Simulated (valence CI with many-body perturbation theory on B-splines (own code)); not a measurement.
## A CI+MBPT run for Rg³⁰⁺

Method: relativistic CI+MBPT: three valence electrons over a frozen Dirac-Fock core [Xe] 4f14 5d10, a basis of 7 s, 7 p, 7 d, 7 f, 4 g, 2 h functions for each j, with the one-electron correlation potential Σ1 (screened to all orders), the two-electron term Σ2, the three-electron term Σ3, Breit, model QED; selected single and double excitations, second order for the rest, scaled by the run's own slope (own B-spline code, finite nucleus).

Command, and the settings that its task file holds:

```sh
python run_cv.py task.json out
```

```
atom Rg  Z=111  mass_number=282  rms_radius_fm=6.0522
core [Xe] 4f14 5d10
valence 5f1 6s2
avg = 1
basis = M
beyond = 1
breit = 1
cap = 32000
capref = 2200
cscale = 1
de = 0.0
dress = 0
eps = 2e-08
extrap = 1
h = 0.27
hh = 1
l2 = 3
lcore = 6
maxit = 60
n2 = 5
natural = 1
nlev = 190
nno = [4, 4, 4, 5, 3, 2]
nroot = 40
nsp = [3, 3, 3, 2, 1, 0]
pt2 = 1
qed = 1
rpa = 1
s1 = 1
s2 = 1
s3 = 1
screen = 1
tol = 2e-05
whole = 1
```

Problem. Roughly how long does this run take on one core of Intel(R) Xeon(R) Processor @ 2.30GHz, and how much memory?

Solution. 2.2 min on 1 thread of Intel(R) Xeon(R) Processor @ 2.30GHz (shared host), peak memory 0.73 GiB.

Log. The first blocks belong to the next ion, which gives the ionisation energy. Fields: 2J, parity (1 odd), roots, reference size, generating configurations, candidates as configurations/state functions, variational space P, stored matrix elements, Davidson steps; e2 is the range of second-order energies in hartree. The first line gives the box (bohr), its intervals, the orbitals and the steps of their self-consistent field. Window is the range of levels sought, series limit the energy at which the first omitted orbital would enter, core excitation an estimate of the first excitation out of the core, left out the lowest levels not solved, and shifts from estimates the range by which levels moved from their first estimate, all in cm⁻¹.

```
rmax 6.1 intervals 59 orbitals 61 references ['5f 6s2', '5f3', '5f2 6s', '5f2 6p', '5f 6s 6p'] scf 3 t 1.4
2J=8 par=0 roots 2 ref 27 generators 2 cand 614/614 P 455/455 nnz 0 it 0
2J=8 par=0 roots 2 ref 27 generators 7 cand 186/186 P 555/555 nnz 0 it 0
   second order: generators 10 cand 86/86 e2 -0.00000 -0.00000
2J=4 par=0 roots 2 ref 41 generators 3 cand 663/663 P 500/500 nnz 0 it 0
2J=4 par=0 roots 2 ref 41 generators 7 cand 204/204 P 618/618 nnz 0 it 0
   second order: generators 10 cand 86/86 e2 -0.00000 -0.00000
2J=0 par=0 roots 2 ref 15 generators 3 cand 207/207 P 216/216 nnz 0 it 0
2J=0 par=0 roots 2 ref 15 generators 7 cand 6/6 P 221/221 nnz 0 it 0
   second order: generators 9 cand 1/1 e2 -0.00000 -0.00000
reference levels 1464, estimated 676, window 1749321 1/cm; series limit 3335860, core excitation 1587918
2J=9 par=1 roots 23 ref 102 generators 22 cand 5406/16585 P 2204/6399 nnz 6.7e+06 it 5
2J=9 par=1 roots 23 ref 102 generators 35 cand 4979/15622 P 3890/11337 nnz 1.7e+07 it 5
   second order: generators 75 cand 6022/18877 e2 -0.00005 -0.00000
2J=3 par=1 roots 22 ref 102 generators 23 cand 5328/12970 P 2785/6399 nnz 6e+06 it 6
2J=3 par=1 roots 22 ref 102 generators 50 cand 5189/12903 P 4242/9683 nnz 1.1e+07 it 5
   second order: generators 85 cand 6079/14440 e2 -0.00004 -0.00000
2J=5 par=1 roots 26 ref 119 generators 22 cand 5758/16661 P 2350/6400 nnz 6.4e+06 it 6
2J=5 par=1 roots 26 ref 119 generators 46 cand 5437/16038 P 4358/11798 nnz 1.8e+07 it 8
   second order: generators 82 cand 6826/20024 e2 -0.00006 -0.00000
2J=11 par=1 roots 17 ref 77 generators 16 cand 4658/13507 P 2315/6400 nnz 6.8e+06 it 5
2J=11 par=1 roots 17 ref 77 generators 23 cand 3339/9684 P 3342/9271 nnz 1.2e+07 it 5
   second order: generators 59 cand 5403/16206 e2 -0.00004 -0.00000
2J=13 par=1 roots 10 ref 47 generators 10 cand 2699/7413 P 2255/5670 nnz 5.2e+06 it 4
2J=13 par=1 roots 10 ref 47 generators 11 cand 1984/5481 P 2789/7207 nnz 7.7e+06 it 4
   second order: generators 34 cand 4028/11446 e2 -0.00003 -0.00000
2J=7 par=1 roots 27 ref 119 generators 23 cand 5740/17783 P 2197/6399 nnz 6.4e+06 it 7
2J=7 par=1 roots 27 ref 119 generators 43 cand 6167/19609 P 4374/12682 nnz 2e+07 it 8
   second order: generators 83 cand 6208/19524 e2 -0.00005 -0.00000
2J=15 par=1 roots 6 ref 25 generators 8 cand 1571/4061 P 1623/3682 nnz 2.5e+06 it 3
...
2J=17 par=0 roots 5 ref 16 generators 6 cand 576/1089 P 1515/3415 nnz 2.3e+06 it 3
   second order: generators 8 cand 488/884 e2 -0.00000 -0.00000
2J=19 par=0 roots 3 ref 6 generators 4 cand 469/813 P 735/1520 nnz 0 it 3
2J=19 par=0 roots 3 ref 6 generators 4 cand 359/600 P 874/1781 nnz 0 it 3
   second order: generators 5 cand 743/1583 e2 -0.00000 -0.00000
2J=21 par=0 roots 2 ref 2 generators 2 cand 125/230 P 427/724 nnz 0 it 0
2J=21 par=0 roots 2 ref 2 generators 2 cand 67/125 P 462/782 nnz 0 it 0
   second order: generators 4 cand 424/864 e2 -0.00000 -0.00000
left out: unestimated 2532669, estimated 1842241, shifts from estimates -6 to 10
operators 8.5
```

The Davidson iterations converged.

No measured spectrum was set against this ion. As an estimate, large intervals hold to a few tenths of a per cent, small ones and those within an open d or f shell to about a per cent. Excitations out of the core, of the other parity, are not computed and may begin above about 158 eV (a cautious bound); beyond it only levels of the ground parity were kept, without lifetimes. The start configuration was taken from a lighter ion of the sequence.

| Quantity | Value |
| --- | --- |
| Valence energy | -95.47017 hartree |
| Ionisation energy | 828.34 eV |
| Reference configurations for the orbitals | 5f 6s2, 5f3, 5f2 6s, 5f2 6p, 5f 6s 6p |
| Radial orbitals | 61 |
| Box radius | 6.079 bohr |
| Largest variational space | 15417 |
| Lowest levels | (5f5/2^3) J=9/2 0.0, (5f5/2^3) J=3/2 26083, (5f5/2^3) J=5/2 43125, (5f5/2^2 5f7/2) J=11/2 [a] 58194, (5f5/2^2 5f7/2) J=9/2 [a] 72968, (5f5/2^2 5f7/2) J=5/2 [a] 81770, (5f5/2^2 5f7/2) J=13/2 82081, (5f5/2^2 5f7/2) J=3/2 [a] 82313, (5f5/2^2 5f7/2) J=7/2 [a] 84189, (5f5/2^2 5f7/2) J=7/2 [b] 94886, (5f5/2^2 5f7/2) J=15/2 95630, (5f5/2^2 6s) J=7/2 98893, (5f5/2^2 5f7/2) J=5/2 [b] 103330, (5f5/2^2 5f7/2) J=1/2 103610 cm⁻¹ |

Levels are named by their leading jj configuration (3d3/2^4 stands for four electrons in 3d with j = 3/2), which in mixed levels can hold well under half, so a name can repeat and another be missing. Letters in brackets count levels of one name in rising energy.
